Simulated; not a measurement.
Reactions of AlClFH$_{3}$O$_{4}$Si (`O[Si](O)(O)[O][Al]([F])[Cl]`).

Calculated with an electronic-structure code (gas phase, PBE0-D4/def2-TZVP geometries, no zero-point term in ΔE). CBS: MP2 limit from def2 TZ/QZ plus the TZ coupled-cluster correction, frozen cores. This one scheme is used for every species, atoms too. Open shells (•) are unrestricted, without spin–orbit coupling. Spin–orbit coupling would lower the free atoms: a little for Al, Cl, F, O, Si. Elements past krypton have def2 core potentials. For Br, In outer-core shells are correlated without core-valence functions, so the limit isn't a true one: a few kJ/mol of doubt a bond, and 10 to 20 or more in all where bonds break to atoms. Scalar relativity is left out up to krypton. One conformer a species, not always the lowest. Close contacts that the SMILES don't draw, and that count in the energies: O···In 2.38 Å in `[CH3][In]([F])[O][Si](O)(O)O`.

Q: Order these by ΔE at CCSD(T)/CBS, lowest first. (Best estimate.)
A. `O[Si](O)(O)[O][Al]([F])[Cl]` + `BOC(C)C` → `CC(C)[O][Al]([F])[Cl]` + `BO[Si](O)(O)O`
B. `O[Si](O)(O)[O][Al]([F])[Cl]` + `[CH3][In]([F])[SiH3]` → `[F][Al]([SiH3])[Cl]` + `[CH3][In]([F])[O][Si](O)(O)O`
C. `O[Si](O)(O)[O][Al]([F])[Cl]` + `CS[SiH2]O` → `O[SiH2]S[Si](O)(O)O` + `C[O][Al]([F])[Cl]`
D. `O[Si](O)(O)[O][Al]([F])[Cl]` + HBr → `[F][Al]([Cl])[Br]` + orthosilicic acid
E. `O[Si](O)(O)[O][Al]([F])[Cl]` + CH₃NH₂ → `C[NH][Al]([F])[Cl]` + orthosilicic acid
F. `O[Si](O)(O)[O][Al]([F])[Cl]` + HCl → `O[Si](O)(O)Cl` + `[OH][Al]([F])[Cl]`
G. `O[Si](O)(O)[O][Al]([F])[Cl]` → Al• + Cl• + F• + 3 H• + 4 O• + Si•
H. `O[Si](O)(O)[O][Al]([F])[Cl]` → `[O][Al]([F])[Cl]`• + `O[Si](O)O`•

A: D (+0.1 kcal/mol), F (+8.4 kcal/mol), A (+11.0 kcal/mol), E (+14.8 kcal/mol), B (+21.9 kcal/mol), C (+27.3 kcal/mol), H (+154.5 kcal/mol), G (+1149.6 kcal/mol).

Largest T1 diagnostic: 0.018, for Al•.

Wall times of runs on species here (2 to 14 atoms): PBE0-D4/def2-TZVP relaxation (20 runs), 0.65 s to 4.5 min each on 2 to 4 threads, plus one NVIDIA H100 GPU for 4 of the runs; PBE0-D4/def2-TZVP vibrational analysis (18 runs), 1.5 s to 4.1 min each on 2 to 4 threads, plus one NVIDIA H100 GPU for 2 of the runs. They ran on various AMD EPYC and Arm Neoverse processors (where recorded). Some hosts and some GPUs were shared, and the program was a development build.
